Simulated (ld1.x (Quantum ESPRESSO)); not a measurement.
## LDA (PZ) ultrasoft dataset for Bi, scalar-relativistic all-electron reference.

ld1.x (Quantum ESPRESSO) 7.5 was run on this input:

```
&input
   title='Bi', zed=83., rel=1, dft='PZ', iswitch=3,
   config='[Xe] 4f14 5d10 6s2 6p1.5',
   nld=4, rlderiv=2.20, eminld=-14.0, emaxld=5.0, deld=0.04
 /
 &inputp
   pseudotype=3, tm=.true., lloc=-2, rcloc=1.40,
   nlcc=.false.,
   which_augfun='PSQ', rmatch_augfun_nc=.true.,
   file_pseudopw='Bi.UPF', file_wfcaegen='ae.wfc', file_wfcncgen='nc.wfc', file_beta='beta', file_chi='chi', file_wfcusgen='us.wfc'
 /
8
6S  1  0   2.00   0.00  1.35  1.85  0.0
6S  1  0   0.00  -1.30  1.35  1.85  0.0
6P  2  1   1.50   0.00  1.90  2.00  0.0
6P  2  1   0.00  -0.45  1.90  2.00  0.0
5D  3  2  10.00   0.00  1.15  1.45  0.0
5D  3  2   0.00   0.65  1.15  1.45  0.0
4F  4  3  14.00   0.00  0.85  0.90  0.0
4F  4  3   0.00  -11.70  0.85  0.90  0.0
 &test
   configts(1)='4f14 5d10 6s2 6p1.5'
 /
```

Command:

```bash
ld1.x < Bi.in > Bi.out
```

Resulting log (shortened: banner, matrices, multipoles, cross overlaps and the repeated all-electron block are left out):

```
[... start of the log left out ...]
     s(4S/4S) =  1.000000  <r> =   0.3773  <r2> =    0.1606  r(max) =   0.3565
     s(4P/4P) =  1.000000  <r> =   0.4029  <r2> =    0.1844  r(max) =   0.3748
     s(3D/3D) =  1.000000  <r> =   0.1575  <r2> =    0.0290  r(max) =   0.1295
     s(5S/5S) =  1.000000  <r> =   0.8299  <r2> =    0.7715  r(max) =   0.7739
     s(5P/5P) =  1.000000  <r> =   0.9473  <r2> =    1.0117  r(max) =   0.8553
     s(4D/4D) =  1.000000  <r> =   0.4227  <r2> =    0.2062  r(max) =   0.3795
     s(4F/4F) =  1.000000  <r> =   0.4410  <r2> =    0.2322  r(max) =   0.3434
     s(5D/5D) =  1.000000  <r> =   1.2301  <r2> =    1.7492  r(max) =   1.0316
     s(6S/6S) =  1.000000  <r> =   2.0915  <r2> =    4.9137  r(max) =   1.8334
     s(6P/6P) =  1.000000  <r> =   2.6875  <r2> =    8.1556  r(max) =   2.3249

     ------------------------ End of All-electron run ------------------------

     --------------------- Generating US pseudopotential ---------------------

      Generating local potential from pseudized AE potential:
      Matching radius rcloc =   1.4000
      Enforcing V''(0)=0 (lloc=-2)

      Local pseudo, rcloc= 1.393 Estimated cut-off energy=    16.53 Ry
      Wfc-us  6S rcutus= 1.833  Estimated cut-off energy=    13.18 Ry
      Wfc-us  6S rcutus= 1.833  Estimated cut-off energy=    14.05 Ry
      Wfc-us  6P rcutus= 1.976  Estimated cut-off energy=    18.26 Ry
      Wfc-us  6P rcutus= 1.976  Estimated cut-off energy=    19.05 Ry
      Wfc-us  5D rcutus= 1.464  Estimated cut-off energy=    54.56 Ry
      Wfc-us  5D rcutus= 1.464  Estimated cut-off energy=    79.74 Ry
      Wfc-us  4F rcutus= 0.910  Estimated cut-off energy=   199.33 Ry
      Wfc-us  4F rcutus= 0.910  Estimated cut-off energy=   216.23 Ry
      l=   3 integral=    0.000065578 r(ikk)     1.482395547

 %%%%%%%%%%%%%%%%%%%%%%%%%%%%%%%%%%%%%%%%%%%%%%%%%%%%%%%%%%%%%%%%%%%%%%%%%%%%%%
     Error in routine compute_chi (1):
     chi too large beyond r_c
 %%%%%%%%%%%%%%%%%%%%%%%%%%%%%%%%%%%%%%%%%%%%%%%%%%%%%%%%%%%%%%%%%%%%%%%%%%%%%%

     stopping ...
```

The run stopped because the function χ = (ε − T − V_loc)φ does not vanish beyond the cutoff radius.

The run took about 0.09 s on one core of a shared server CPU.
